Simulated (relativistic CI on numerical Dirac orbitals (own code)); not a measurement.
## Slater and spin-orbit integrals, No83+

Method of calculation: Dirac-Coulomb-Breit CI, orbitals from a KLI potential per configuration, model QED (radiative potential, 1s self-energy scaled to tabulated hydrogen-like ionisation energies), unscaled Slater integrals (own radial code, finite nucleus).

Slater integrals F^k, G^k are unscaled and averaged over j, outside the closed core [Ne]; ζ comes from projecting the Hamiltonian with its Breit term on Σ l·s of the shell.

- 3s2 3p6 3d: ζ(3d) = 1.1007e+06 cm⁻¹; <r>(3d) = 0.1119, <r^2>(3d) = 0.01448 (bohr units).
- 3s2 3p5 3d2: ζ(3p) = 9.2706e+06, F^2(3d,3d) = 913600, F^4(3d,3d) = 590800, F^2(3p,3d) = 791240, G^1(3p,3d) = 834020, G^3(3p,3d) = 556980, ζ(3d) = 1.0955e+06 cm⁻¹; <r>(3p) = 0.1226, <r^2>(3p) = 0.0176, <r>(3d) = 0.112, <r^2>(3d) = 0.0145 (bohr units).
- 3s 3p6 3d2: F^2(3d,3d) = 913460, F^4(3d,3d) = 590700, G^2(3s,3d) = 691620, ζ(3d) = 1.0994e+06 cm⁻¹; <r>(3s) = 0.1195, <r^2>(3s) = 0.01648, <r>(3d) = 0.112, <r^2>(3d) = 0.01451 (bohr units).

(1) Give the Racah parameters of the d shell in 3s2 3p5 3d2.

Averages of the first 10 configurations, taken without configuration mixing, which lowers the lowest level and can move excited configurations by several eV; other configurations of the list can lie among them:

```json
{"Configuration": "3s2 3p6 3d", "Parity": "even", "States": "10", "Average energy above the lowest level (eV)": "206.1"}
{"Configuration": "3s2 3p5 3d2", "Parity": "odd", "States": "270", "Average energy above the lowest level (eV)": "1397.8"}
{"Configuration": "3s 3p6 3d2", "Parity": "even", "States": "90", "Average energy above the lowest level (eV)": "2922.6"}
{"Configuration": "3s2 3p6 4s", "Parity": "even", "States": "2", "Average energy above the lowest level (eV)": "4377.4"}
{"Configuration": "3s2 3p6 4p", "Parity": "odd", "States": "6", "Average energy above the lowest level (eV)": "4969.8"}
{"Configuration": "3s2 3p6 4d", "Parity": "even", "States": "10", "Average energy above the lowest level (eV)": "5455.3"}
{"Configuration": "3s2 3p5 3d 4s", "Parity": "odd", "States": "120", "Average energy above the lowest level (eV)": "5554.7"}
{"Configuration": "3s2 3p6 4f", "Parity": "odd", "States": "14", "Average energy above the lowest level (eV)": "5692.5"}
{"Configuration": "3s2 3p5 3d 4p", "Parity": "even", "States": "360", "Average energy above the lowest level (eV)": "6147.7"}
{"Configuration": "3p6 3d3", "Parity": "even", "States": "120", "Average energy above the lowest level (eV)": "5656.7"}
```

Answers

(1) B = F²/49 − 5F⁴/441 = 11946 cm⁻¹ and C = 35F⁴/441 = 46889 cm⁻¹.

The calculation behind this needed 0.5 s on one thread of Arm Neoverse V2. The host was shared with other jobs, which can slow a run.
